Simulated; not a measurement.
Task: Spin polarisation of the 6d7 shell in neutral meitnerium. Start: [Rn] 5f14 6d(up 3.5, down 3.5) 7s2; electrons of 6d are moved from spin down to spin up, other shells keep equal spins. Method: non-relativistic Kohn-Sham, r2SCAN, spin-polarised, spherical densities, point nucleus; meta-GGA in the generalised Kohn-Sham scheme; computed with a radial shooting solver on a logarithmic mesh with Libxc functionals. Estimate the energy gained and the exchange splitting at a moment of 3 Bohr magnetons.

Result: At moment 3 the spin-polarisation energy is -1.619 eV and the 6d exchange splitting 2.169 eV, that is 0.723 eV per Bohr magneton; E = -I m^2/4 would give I = 0.720 eV.

Run times: of two timed runs behind this, the shorter took 0.37 s of wall time and the longer 0.39 s, on one thread (processor not recorded).
